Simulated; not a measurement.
**Nudged elastic band run: CH5BSSi**

Input:

```yaml
crystal:
  periodic: [false, false, false]
  atoms:
    - { symbol: C, position_ang: [-1.925025, 0.491881, -0.140348] }
    - { symbol: B, position_ang: [-0.678052, 0.066504, 0.312431] }
    - { symbol: Si, position_ang: [1.132135, -0.496766, 0.714468] }
    - { symbol: S, position_ang: [1.648418, -0.651626, -1.385129] }
    - { symbol: H, position_ang: [-2.673768, 0.894076, 0.569283] }
    - { symbol: H, position_ang: [-2.25525, 0.453486, -1.194119] }
    - { symbol: H, position_ang: [1.309437, -1.888225, 1.254716] }
    - { symbol: H, position_ang: [2.013936, 0.453456, 1.482452] }
    - { symbol: H, position_ang: [1.428168, 0.677224, -1.613756] }
magnetization:
  spin_polarized: true
basis:
  gaussian: { orbitals: def2-SVP }
hamiltonian:
  xc: lda
neb:
  order_check: false
  images: 5
  f_tol: 0.05
  max_iterations: 60
  final_atoms:
    - { symbol: C, position_ang: [-1.92865266, 0.49233187, -0.1348855] }
    - { symbol: B, position_ang: [-0.6795269, 0.07573746, 0.32081098] }
    - { symbol: Si, position_ang: [1.13182178, -0.49223687, 0.71582475] }
    - { symbol: S, position_ang: [1.64719119, -0.65123682, -1.38418959] }
    - { symbol: H, position_ang: [-2.23593758, 0.44332453, -1.1947791] }
    - { symbol: H, position_ang: [-2.69689953, 0.88970441, 0.55574451] }
    - { symbol: H, position_ang: [1.30099805, -1.88639559, 1.25253056] }
    - { symbol: H, position_ang: [2.0203721, 0.44968594, 1.48638596] }
    - { symbol: H, position_ang: [1.44063255, 0.67909506, -1.61744457] }
  initial_path:
    images:
      - { positions_ang: [[-1.925025, 0.491881, -0.140348], [-0.678052, 0.066504, 0.312431], [1.132135, -0.496766, 0.714468], [1.648418, -0.651626, -1.385129], [-2.673768, 0.894076, 0.569283], [-2.25525, 0.453486, -1.194119], [1.309437, -1.888225, 1.254716], [2.013936, 0.453456, 1.482452], [1.428168, 0.677224, -1.613756]] }
      - { positions_ang: [[-1.93577211, 0.60005577, -0.24106201], [-0.71377528, 0.1348376, 0.22536209], [1.06060217, -0.4877778, 0.65954486], [1.75871945, -0.61188274, -1.37778805], [-2.71081826, 0.98006058, 0.43421562], [-2.1813148, 0.16315733, -0.69099946], [1.2184019, -1.88292524, 1.15394173], [1.94277875, 0.40326573, 1.46699271], [1.56117719, 0.70121878, -1.63020951]] }
      - { positions_ang: [[-1.94651922, 0.70823055, -0.34177602], [-0.74949856, 0.20317119, 0.13829319], [0.98906933, -0.4787896, 0.60462173], [1.8690209, -0.57213949, -1.37044709], [-2.74786852, 1.06604516, 0.29914825], [-2.1073796, -0.12717134, -0.18787991], [1.12736679, -1.87762548, 1.05316745], [1.87162149, 0.35307545, 1.45153342], [1.69418637, 0.72521355, -1.64666301]] }
      - { positions_ang: [[-1.95726632, 0.81640532, -0.44249003], [-0.78522184, 0.27150479, 0.05122428], [0.9175365, -0.4698014, 0.54969859], [1.97932236, -0.53239623, -1.36310614], [-2.78491878, 1.15202974, 0.16408087], [-2.0334444, -0.4175, 0.31523963], [1.03633169, -1.87232572, 0.95239318], [1.80046424, 0.30288518, 1.43607413], [1.82719556, 0.74920833, -1.66311652]] }
      - { positions_ang: [[-1.94772844, 0.70838083, -0.33995518], [-0.74999019, 0.20624902, 0.14108651], [0.98896492, -0.47727989, 0.60507398], [1.86861197, -0.57200976, -1.37013395], [-2.60192505, 0.91579467, -0.28887245], [-2.25459611, 0.0182348, 0.39540792], [1.12455381, -1.87701568, 1.05243897], [1.87376686, 0.35181876, 1.45284474], [1.69834122, 0.72583724, -1.64789254]] }
      - { positions_ang: [[-1.93819055, 0.60035635, -0.23742034], [-0.71475855, 0.14099324, 0.23094874], [1.06039335, -0.48475838, 0.66044936], [1.75790158, -0.61162329, -1.37716177], [-2.41893131, 0.6795596, -0.74182578], [-2.47574782, 0.45396961, 0.47557622], [1.21277593, -1.88170563, 1.15248477], [1.94706948, 0.40075235, 1.46961535], [1.56948689, 0.70246615, -1.63266855]] }
      - { positions_ang: [[-1.92865266, 0.49233187, -0.1348855], [-0.6795269, 0.07573746, 0.32081098], [1.13182178, -0.49223687, 0.71582475], [1.64719119, -0.65123682, -1.38418959], [-2.23593758, 0.44332453, -1.1947791], [-2.69689953, 0.88970441, 0.55574451], [1.30099805, -1.88639559, 1.25253056], [2.0203721, 0.44968594, 1.48638596], [1.44063255, 0.67909506, -1.61744457]] }
```

Launched with:

```bash
$ dft run input.yaml --threads 2 --pin off --max-ram 3072MiB --backend cpu --events-out ev --progress --plain --runs-dir out
```

Output, in part (warnings, iteration lines, the closing report on the highest movable image, with atoms numbered from 0):

```
NEB end point (image 0): max|allowed force component| = 1.267e-2 eV/Å (the criterion of neb.relax_end_points is 1.000e-2)
NEB end point (image 6): max|allowed force component| = 2.125e-2 eV/Å (the criterion of neb.relax_end_points is 1.000e-2)
NEB iter   1: max|band force component| = 5.160e1 eV/Å  barrier→ = 8.4550 eV  barrier← = 8.4550 eV  Δτ_max = 0.1946 Å  (207 SCF iters)
NEB iter   2: max|band force component| = 5.587e0 eV/Å  barrier→ = 0.9732 eV  barrier← = 0.9733 eV  Δτ_max = 0.2000 Å  (172 SCF iters)
NEB iter   3: max|band force component| = 3.889e0 eV/Å  barrier→ = 0.8564 eV  barrier← = 0.8565 eV  Δτ_max = 0.2000 Å  (160 SCF iters)
NEB iter   4: max|band force component| = 1.241e0 eV/Å  barrier→ = 0.5284 eV  barrier← = 0.5284 eV  Δτ_max = 0.1963 Å  (164 SCF iters)
NEB iter   5: max|band force component| = 2.014e0 eV/Å  barrier→ = 0.4588 eV  barrier← = 0.4588 eV  Δτ_max = 0.1041 Å  (154 SCF iters)
NEB iter   6: max|band force component| = 1.895e0 eV/Å  barrier→ = 0.3717 eV  barrier← = 0.3717 eV  Δτ_max = 0.0513 Å  (149 SCF iters)
NEB iter   7: max|band force component| = 8.292e-1 eV/Å  barrier→ = 0.3068 eV  barrier← = 0.3069 eV  Δτ_max = 0.0507 Å  (149 SCF iters)
NEB iter   8: max|band force component| = 5.706e-1 eV/Å  barrier→ = 0.2605 eV  barrier← = 0.2605 eV  Δτ_max = 0.0509 Å  (146 SCF iters)
NEB iter   9: max|band force component| = 2.769e-1 eV/Å  barrier→ = 0.2286 eV  barrier← = 0.2286 eV  CI = image 3  Δτ_max = 0.1003 Å  (149 SCF iters)
NEB iter  10: max|band force component| = 1.153e0 eV/Å  barrier→ = 0.1881 eV  barrier← = 0.1882 eV  CI = image 3  Δτ_max = 0.0507 Å  (147 SCF iters)
NEB iter  11: max|band force component| = 6.119e-1 eV/Å  barrier→ = 0.1755 eV  barrier← = 0.1756 eV  CI = image 3  Δτ_max = 0.1012 Å  (151 SCF iters)
NEB iter  12: max|band force component| = 6.685e-1 eV/Å  barrier→ = 0.1663 eV  barrier← = 0.1664 eV  CI = image 3  Δτ_max = 0.0498 Å  (147 SCF iters)
NEB iter  13: max|band force component| = 3.961e-1 eV/Å  barrier→ = 0.1547 eV  barrier← = 0.1548 eV  CI = image 3  Δτ_max = 0.0499 Å  (150 SCF iters)
NEB iter  14: max|band force component| = 2.151e-1 eV/Å  barrier→ = 0.1447 eV  barrier← = 0.1447 eV  CI = image 3  Δτ_max = 0.0992 Å  (150 SCF iters)
NEB iter  15: max|band force component| = 2.215e-1 eV/Å  barrier→ = 0.1348 eV  barrier← = 0.1349 eV  CI = image 3  Δτ_max = 0.0502 Å  (149 SCF iters)
NEB iter  16: max|band force component| = 2.693e-1 eV/Å  barrier→ = 0.1314 eV  barrier← = 0.1314 eV  CI = image 3  Δτ_max = 0.0251 Å  (149 SCF iters)
NEB iter  17: max|band force component| = 2.278e-1 eV/Å  barrier→ = 0.1291 eV  barrier← = 0.1292 eV  CI = image 3  Δτ_max = 0.0125 Å  (153 SCF iters)
NEB iter  18: max|band force component| = 2.288e-1 eV/Å  barrier→ = 0.1268 eV  barrier← = 0.1268 eV  CI = image 3  Δτ_max = 0.0251 Å  (154 SCF iters)
NEB iter  19: max|band force component| = 2.312e-1 eV/Å  barrier→ = 0.1249 eV  barrier← = 0.1250 eV  CI = image 3  Δτ_max = 0.0508 Å  (153 SCF iters)
NEB iter  20: max|band force component| = 2.317e-1 eV/Å  barrier→ = 0.1203 eV  barrier← = 0.1203 eV  CI = image 3  Δτ_max = 0.0508 Å  (151 SCF iters)
NEB iter  21: max|band force component| = 2.257e-1 eV/Å  barrier→ = 0.1116 eV  barrier← = 0.1116 eV  CI = image 3  Δτ_max = 0.0251 Å  (149 SCF iters)
NEB iter  22: max|band force component| = 2.400e-1 eV/Å  barrier→ = 0.1048 eV  barrier← = 0.1049 eV  CI = image 3  Δτ_max = 0.0250 Å  (152 SCF iters)
NEB iter  23: max|band force component| = 2.381e-1 eV/Å  barrier→ = 0.1039 eV  barrier← = 0.1040 eV  CI = image 3  Δτ_max = 0.0501 Å  (150 SCF iters)
NEB iter  24: max|band force component| = 2.308e-1 eV/Å  barrier→ = 0.1022 eV  barrier← = 0.1023 eV  CI = image 3  Δτ_max = 0.0500 Å  (149 SCF iters)
NEB iter  25: max|band force component| = 2.254e-1 eV/Å  barrier→ = 0.1002 eV  barrier← = 0.1003 eV  CI = image 3  Δτ_max = 0.0500 Å  (150 SCF iters)
NEB iter  26: max|band force component| = 2.211e-1 eV/Å  barrier→ = 0.0987 eV  barrier← = 0.0988 eV  CI = image 3  Δτ_max = 0.0500 Å  (150 SCF iters)
NEB iter  27: max|band force component| = 2.299e-1 eV/Å  barrier→ = 0.1001 eV  barrier← = 0.1002 eV  CI = image 3  Δτ_max = 0.0325 Å  (150 SCF iters)
NEB iter  28: max|band force component| = 1.805e-1 eV/Å  barrier→ = 0.0938 eV  barrier← = 0.0939 eV  CI = image 3  Δτ_max = 0.0500 Å  (150 SCF iters)
NEB iter  29: max|band force component| = 2.096e-1 eV/Å  barrier→ = 0.0942 eV  barrier← = 0.0943 eV  CI = image 3  Δτ_max = 0.0504 Å  (150 SCF iters)
NEB iter  30: max|band force component| = 2.221e-1 eV/Å  barrier→ = 0.0894 eV  barrier← = 0.0895 eV  CI = image 3  Δτ_max = 0.0253 Å  (150 SCF iters)
NEB iter  31: max|band force component| = 1.994e-1 eV/Å  barrier→ = 0.0889 eV  barrier← = 0.0889 eV  CI = image 3  Δτ_max = 0.0500 Å  (153 SCF iters)
NEB iter  32: max|band force component| = 2.019e-1 eV/Å  barrier→ = 0.0885 eV  barrier← = 0.0886 eV  CI = image 3  Δτ_max = 0.1000 Å  (146 SCF iters)
NEB iter  33: max|band force component| = 2.026e-1 eV/Å  barrier→ = 0.0887 eV  barrier← = 0.0888 eV  CI = image 3  Δτ_max = 0.1196 Å  (146 SCF iters)
NEB iter  34: max|band force component| = 2.144e-1 eV/Å  barrier→ = 0.0889 eV  barrier← = 0.0889 eV  CI = image 3  Δτ_max = 0.1528 Å  (146 SCF iters)
NEB iter  35: max|band force component| = 2.352e-1 eV/Å  barrier→ = 0.0894 eV  barrier← = 0.0894 eV  CI = image 3  Δτ_max = 0.1122 Å  (147 SCF iters)
NEB iter  36: max|band force component| = 3.014e-1 eV/Å  barrier→ = 0.0841 eV  barrier← = 0.0841 eV  CI = image 3  Δτ_max = 0.0571 Å  (145 SCF iters)
NEB iter  37: max|band force component| = 3.239e-1 eV/Å  barrier→ = 0.0843 eV  barrier← = 0.0843 eV  CI = image 3  Δτ_max = 0.0563 Å  (145 SCF iters)
NEB iter  38: max|band force component| = 2.851e-1 eV/Å  barrier→ = 0.0793 eV  barrier← = 0.0794 eV  CI = image 3  Δτ_max = 0.0565 Å  (147 SCF iters)
NEB iter  39: max|band force component| = 2.590e0 eV/Å  barrier→ = 0.0799 eV  barrier← = 0.0800 eV  CI = image 5  Δτ_max = 0.0558 Å  (145 SCF iters)
NEB iter  40: max|band force component| = 3.882e-1 eV/Å  barrier→ = 0.0824 eV  barrier← = 0.0825 eV  CI = image 3  Δτ_max = 0.0790 Å  (146 SCF iters)
NEB iter  41: max|band force component| = 2.488e0 eV/Å  barrier→ = 0.0781 eV  barrier← = 0.0781 eV  CI = image 5  Δτ_max = 0.1138 Å  (138 SCF iters)
NEB iter  42: max|band force component| = 4.872e-1 eV/Å  barrier→ = 0.1291 eV  barrier← = 0.1291 eV  CI = image 3  Δτ_max = 0.1131 Å  (139 SCF iters)
NEB iter  43: max|band force component| = 2.301e0 eV/Å  barrier→ = 0.0753 eV  barrier← = 0.0754 eV  CI = image 5  Δτ_max = 0.1915 Å  (148 SCF iters)
NEB iter  44: max|band force component| = 7.259e-1 eV/Å  barrier→ = 0.1105 eV  barrier← = 0.1106 eV  CI = image 3  Δτ_max = 0.1114 Å  (145 SCF iters)
NEB iter  45: max|band force component| = 2.008e0 eV/Å  barrier→ = 0.0711 eV  barrier← = 0.0712 eV  CI = image 5  Δτ_max = 0.1986 Å  (148 SCF iters)
NEB iter  46: max|band force component| = 9.195e-1 eV/Å  barrier→ = 0.0896 eV  barrier← = 0.0896 eV  CI = image 3  Δτ_max = 0.1386 Å  (148 SCF iters)
NEB iter  47: max|band force component| = 1.746e0 eV/Å  barrier→ = 0.0690 eV  barrier← = 0.0690 eV  CI = image 4  Δτ_max = 0.1983 Å  (147 SCF iters)
NEB iter  48: max|band force component| = 4.683e-1 eV/Å  barrier→ = 0.0933 eV  barrier← = 0.0933 eV  CI = image 3  Δτ_max = 0.1793 Å  (148 SCF iters)
NEB iter  49: max|band force component| = 1.759e0 eV/Å  barrier→ = 0.0858 eV  barrier← = 0.0859 eV  CI = image 4  Δτ_max = 0.1974 Å  (146 SCF iters)
NEB iter  50: max|band force component| = 3.902e-1 eV/Å  barrier→ = 0.0728 eV  barrier← = 0.0728 eV  CI = image 4  Δτ_max = 0.1981 Å  (144 SCF iters)
NEB iter  51: max|band force component| = 4.993e-1 eV/Å  barrier→ = 0.0813 eV  barrier← = 0.0813 eV  CI = image 4  Δτ_max = 0.0997 Å  (148 SCF iters)
NEB iter  52: max|band force component| = 4.964e-1 eV/Å  barrier→ = 0.0849 eV  barrier← = 0.0849 eV  CI = image 4  Δτ_max = 0.0820 Å  (147 SCF iters)
NEB iter  53: max|band force component| = 5.955e-1 eV/Å  barrier→ = 0.0839 eV  barrier← = 0.0840 eV  CI = image 3  Δτ_max = 0.0408 Å  (148 SCF iters)
NEB iter  54: max|band force component| = 4.402e-1 eV/Å  barrier→ = 0.0824 eV  barrier← = 0.0825 eV  CI = image 4  Δτ_max = 0.0413 Å  (152 SCF iters)
NEB iter  55: max|band force component| = 1.774e-1 eV/Å  barrier→ = 0.0811 eV  barrier← = 0.0812 eV  CI = image 4  Δτ_max = 0.0204 Å  (149 SCF iters)
NEB iter  56: max|band force component| = 1.131e-1 eV/Å  barrier→ = 0.0809 eV  barrier← = 0.0810 eV  CI = image 4  Δτ_max = 0.0204 Å  (145 SCF iters)
NEB iter  57: max|band force component| = 1.031e-1 eV/Å  barrier→ = 0.0808 eV  barrier← = 0.0809 eV  CI = image 4  Δτ_max = 0.0201 Å  (146 SCF iters)
NEB iter  58: max|band force component| = 6.249e-2 eV/Å  barrier→ = 0.0807 eV  barrier← = 0.0808 eV  CI = image 4  Δτ_max = 0.0113 Å  (148 SCF iters)
NEB iter  59: max|band force component| = 4.020e-2 eV/Å  barrier→ = 0.0806 eV  barrier← = 0.0806 eV  CI = image 4  Δτ_max = 0.0000 Å  (291 SCF iters)
Total energy: -20411.67799371 eV, -750.1153307367 hartree
Atom 0 at    -2.111320     0.418840     0.085012 Å, force    -0.004694    -0.009362     0.009170 eV/Å
Atom 1 at    -0.773397     0.086794     0.257621 Å, force    -0.003877    -0.001854     0.000878 eV/Å
Atom 2 at     1.112834    -0.425853     0.445506 Å, force     0.004979     0.000140    -0.004708 eV/Å
Atom 3 at     2.065545    -0.603533    -1.477068 Å, force    -0.001355    -0.001653     0.002415 eV/Å
Atom 4 at    -2.463684     1.222619    -0.588118 Å, force     0.005829     0.001066    -0.001894 eV/Å
Atom 5 at    -2.916600    -0.117847     0.623329 Å, force     0.000729     0.006810    -0.006611 eV/Å
Atom 6 at     1.145428    -1.815036     1.029553 Å, force    -0.000803     0.001405    -0.001105 eV/Å
Atom 7 at     1.903850     0.493709     1.339541 Å, force     0.001831     0.001835     0.001306 eV/Å
Atom 8 at     2.037344     0.740318    -1.715377 Å, force    -0.002638     0.001614     0.000550 eV/Å
Dipole moment:    -0.040157     0.185136     0.067068 e Å
```

The forces met the threshold. A vibrational analysis at the climbing image gives one clearly imaginary mode, 124i cm⁻¹: a first-order saddle point.

Final band:

```
image  path coordinate (Å)  energy (eV)
    0                 0.00        0.000
    1                 0.78        0.023
    2                 1.55        0.039
    3                 2.33        0.064
    4                 3.10        0.081
    5                 3.93        0.040
    6                 4.76        0.000
```

Run time: 9 min on 2 threads of Arm Neoverse N1, with other jobs on the host, peak memory 0.14 GiB.
